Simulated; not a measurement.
Results of a calculation; reference values are marked as such.
Species: Cf69+. Configuration: [Ar] 3d10 4s1.

Code: a radial shooting solver on a logarithmic mesh with Libxc functionals. Model: non-relativistic Kohn-Sham, exchange-only LDA, spin-polarised, spherical densities, point nucleus; open shells are filled with parallel spins first (spin-orbit coupling, left out, can overturn this in heavy ions); relativity is left out, which matters for an element this heavy.

Energy parts (eV):
| part | energy |
|---|---|
| total | -692853.98 |
| kinetic | 692853.98 |
| electron-nucleus | -1478977.54 |
| Hartree | 101130.12 |
| exchange | -7860.55 |

Orbitals (lengths in bohr, moments of r in powers of bohr; r(90%) holds 90 % of the orbital's charge):
| orbital | occ. | eigenvalue (eV) | r(90%) | <r^4> |
|---|---|---|---|---|
| 1s up | 1 | -119017.5 | 0.0274 | 2.542e-07 |
| 1s down | 1 | -119015.6 | 0.0274 | 2.542e-07 |
| 2s up | 1 | -24548.78 | 0.0982 | 0.00003882 |
| 2s down | 1 | -24547.62 | 0.0982 | 0.00003882 |
| 2p up | 3 | -23966.13 | 0.0871 | 0.00002391 |
| 2p down | 3 | -23964.98 | 0.0871 | 0.00002391 |
| 3s up | 1 | -9329.780 | 0.225 | 0.001098 |
| 3s down | 1 | -9327.440 | 0.225 | 0.001096 |
| 3p up | 3 | -9055.793 | 0.217 | 0.0009339 |
| 3p down | 3 | -9053.650 | 0.217 | 0.0009318 |
| 3d up | 5 | -8557.408 | 0.193 | 0.0005715 |
| 3d down | 5 | -8555.742 | 0.193 | 0.0005703 |
| 4s up | 1 | -4869.909 | 0.412 | 0.01270 |
| 4s down | 0 | -4852.597 | 0.411 | 0.01266 |

The highest occupied level is 4s up at -4869.9 eV. The electron density at the nucleus is 6.788e+05 e/bohr^3. Spin moment in Bohr magnetons: 1. Virial ratio -V/T = 2.00000.

The run behind this took 0.19 s on one thread (processor not recorded).
